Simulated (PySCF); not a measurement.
Isomers of C2H12N2OSi3, mass 164.026 u with the commonest isotopes. Level of theory: PBE0/pcSseg-1 in PySCF (dipole) on a GFN2-xTB geometry, gas phase. One conformer each, none proved a minimum here; rigid rotors.

Question: Order these by rotational constant B, largest first.
A. `[CH3:1][C@@H:2]1[NH:3][Si@H:4]([NH:5][SiH3:6])[O:7][SiH2:8]1` with N3–Si4–N5–Si6 84°, C1–C2–N3–Si4 -134°, C2–N3–Si4–N5 129°, N3–Si4–O7–Si8 -11°, Si4–O7–Si8–C2 6°
B. `[NH2:1][C:2](=[O:3])[SiH2:4][N:5]([SiH3:6])[CH2:7][SiH3:8]` with H–N1–C2–O3 0° and 180°, N1–C2–Si4–N5 178°, C2–Si4–N5–Si6 1°, Si4–N5–C7–Si8 -93°
C. `[CH3:1][N:2]([CH:3]=[O:4])[SiH2:5][N:6]([SiH3:7])[SiH3:8]` with C1–N2–C3–O4 -179°, C1–N2–Si5–N6 -2°, N2–Si5–N6–Si7 92°
D. `[CH2:1]=[N:2][CH2:3][SiH2:4][Si@@H:5]([OH:6])[NH:7][SiH3:8]` with C1–N2–C3–Si4 -103°, N2–C3–Si4–Si5 -174°, C3–Si4–Si5–O6 167°, Si4–Si5–O6–H 167°, Si4–Si5–N7–Si8 -131°
E. `[NH2:1][Si@@H:2]1[CH2:3][CH2:4][Si@H:5]([NH:6][SiH3:7])[O:8]1` with H–N1–Si2–C3 -79° and 149°, C4–Si5–N6–Si7 71°, N1–Si2–C3–C4 -139°, Si2–C3–C4–Si5 28°, C3–C4–Si5–N6 96°, C4–Si5–O8–Si2 0°
F. `[NH2:1][Si@@H:2]1[CH2:3][CH2:4][Si@@H:5]([NH:6][SiH3:7])[O:8]1` with H–N1–Si2–C3 -66° and 74°, C4–Si5–N6–Si7 -72°, N1–Si2–C3–C4 -140°, Si2–C3–C4–Si5 31°, C3–C4–Si5–N6 -139°, C4–Si5–O8–Si2 7°
G. `[CH3:1][C:2](=[O:3])[Si@H:4]([NH2:5])[N:6]([SiH3:7])[SiH3:8]` with C1–C2–Si4–N5 -51°, C2–Si4–N5–H 173° and -54°, C2–Si4–N6–Si7 167°

Answer: G (940.1 MHz), C (729.7 MHz), B (705.7 MHz), A (671.0 MHz), E (633.2 MHz), F (591.4 MHz), D (465.0 MHz).

Question: Order these by dipole moment, smallest first.
A. `[CH3:1][C:2](=[O:3])[Si@H:4]([NH2:5])[N:6]([SiH3:7])[SiH3:8]` with C1–C2–Si4–N5 -51°, C2–Si4–N5–H 173° and -54°, C2–Si4–N6–Si7 167°
B. `[NH2:1][Si@@H:2]1[CH2:3][CH2:4][Si@@H:5]([NH:6][SiH3:7])[O:8]1` with H–N1–Si2–C3 -66° and 74°, C4–Si5–N6–Si7 -72°, N1–Si2–C3–C4 -140°, Si2–C3–C4–Si5 31°, C3–C4–Si5–N6 -139°, C4–Si5–O8–Si2 7°
C. `[CH2:1]=[N:2][CH2:3][SiH2:4][Si@@H:5]([OH:6])[NH:7][SiH3:8]` with C1–N2–C3–Si4 -103°, N2–C3–Si4–Si5 -174°, C3–Si4–Si5–O6 167°, Si4–Si5–O6–H 167°, Si4–Si5–N7–Si8 -131°
D. `[CH3:1][N:2]([CH:3]=[O:4])[SiH2:5][N:6]([SiH3:7])[SiH3:8]` with C1–N2–C3–O4 -179°, C1–N2–Si5–N6 -2°, N2–Si5–N6–Si7 92°
E. `[NH2:1][C:2](=[O:3])[SiH2:4][N:5]([SiH3:6])[CH2:7][SiH3:8]` with H–N1–C2–O3 0° and 180°, N1–C2–Si4–N5 178°, C2–Si4–N5–Si6 1°, Si4–N5–C7–Si8 -93°
F. `[NH2:1][Si@@H:2]1[CH2:3][CH2:4][Si@H:5]([NH:6][SiH3:7])[O:8]1` with H–N1–Si2–C3 -79° and 149°, C4–Si5–N6–Si7 71°, N1–Si2–C3–C4 -139°, Si2–C3–C4–Si5 28°, C3–C4–Si5–N6 96°, C4–Si5–O8–Si2 0°

Answer: B (1.53 D), F (1.84 D), C (2.79 D), A (3.01 D), D (3.50 D), E (4.23 D).

Question: Order these by rotational constant A, largest first.
A. `[NH2:1][C:2](=[O:3])[SiH2:4][N:5]([SiH3:6])[CH2:7][SiH3:8]` with H–N1–C2–O3 0° and 180°, N1–C2–Si4–N5 178°, C2–Si4–N5–Si6 1°, Si4–N5–C7–Si8 -93°
B. `[CH3:1][C@@H:2]1[NH:3][Si@H:4]([NH:5][SiH3:6])[O:7][SiH2:8]1` with N3–Si4–N5–Si6 84°, C1–C2–N3–Si4 -134°, C2–N3–Si4–N5 129°, N3–Si4–O7–Si8 -11°, Si4–O7–Si8–C2 6°
C. `[CH3:1][C:2](=[O:3])[Si@H:4]([NH2:5])[N:6]([SiH3:7])[SiH3:8]` with C1–C2–Si4–N5 -51°, C2–Si4–N5–H 173° and -54°, C2–Si4–N6–Si7 167°
D. `[CH3:1][N:2]([CH:3]=[O:4])[SiH2:5][N:6]([SiH3:7])[SiH3:8]` with C1–N2–C3–O4 -179°, C1–N2–Si5–N6 -2°, N2–Si5–N6–Si7 92°
E. `[NH2:1][Si@@H:2]1[CH2:3][CH2:4][Si@H:5]([NH:6][SiH3:7])[O:8]1` with H–N1–Si2–C3 -79° and 149°, C4–Si5–N6–Si7 71°, N1–Si2–C3–C4 -139°, Si2–C3–C4–Si5 28°, C3–C4–Si5–N6 96°, C4–Si5–O8–Si2 0°
F. `[NH2:1][Si@@H:2]1[CH2:3][CH2:4][Si@@H:5]([NH:6][SiH3:7])[O:8]1` with H–N1–Si2–C3 -66° and 74°, C4–Si5–N6–Si7 -72°, N1–Si2–C3–C4 -140°, Si2–C3–C4–Si5 31°, C3–C4–Si5–N6 -139°, C4–Si5–O8–Si2 7°
G. `[CH2:1]=[CH:2][Si@@H:3]([NH2:4])[N:5]([SiH3:6])[SiH2:7][OH:8]` with C1–C2–Si3–N4 8°, C2–Si3–N4–H -67° and 63°, C2–Si3–N5–Si6 18°, Si3–N5–Si7–O8 19°, N5–Si7–O8–H 9°
H. `[CH2:1]=[N:2][CH2:3][SiH2:4][Si@@H:5]([OH:6])[NH:7][SiH3:8]` with C1–N2–C3–Si4 -103°, N2–C3–Si4–Si5 -174°, C3–Si4–Si5–O6 167°, Si4–Si5–O6–H 167°, Si4–Si5–N7–Si8 -131°

Answer: F (3190 MHz), E (2542 MHz), B (2444 MHz), H (2390 MHz), A (2037 MHz), D (1821 MHz), C (1681 MHz), G (1557 MHz).

```csv
SMILES,point group,Ia (u·Å²),Ib (u·Å²),Ic (u·Å²),κ,μa (D),μb (D),μc (D)
CC(=O)[Si@H](N)N([SiH3])[SiH3],C1,300.72,537.57,788.88,-0.42,0.99,2.81,0.45
N[Si@@H]1CC[Si@@H](N[SiH3])O1,C1,158.41,854.53,944.40,-0.96,0.88,1.14,0.52
C=NC[SiH2][Si@@H](O)N[SiH3],C1,211.49,1086.89,1212.99,-0.95,1.69,2.16,0.53
NC(=O)[SiH2]N([SiH3])C[SiH3],C1,248.05,716.12,865.93,-0.83,2.30,3.53,0.40
N[Si@@H]1CC[Si@H](N[SiH3])O1,C1,198.78,798.11,859.06,-0.95,1.40,0.09,1.19
CN(C=O)[SiH2]N([SiH3])[SiH3],–,277.46,692.63,737.27,-0.92,1.61,0.32,3.09
C[C@@H]1N[Si@H](N[SiH3])O[SiH2]1,C1,206.75,753.15,877.16,-0.90,0.56,1.43,0.15
C=C[Si@@H](N)N([SiH3])[SiH2]O,C1,324.68,532.79,805.13,-0.31,3.46,0.30,0.99
```

Run times: 8 timed runs behind this (PBE0/pcSseg-1 NMR shielding; inputs of 20 atoms) took 41 s to 1.7 min of wall time each (median 63 s), on one thread of various Arm Neoverse processors. The hosts were shared with other jobs, which can slow a run.
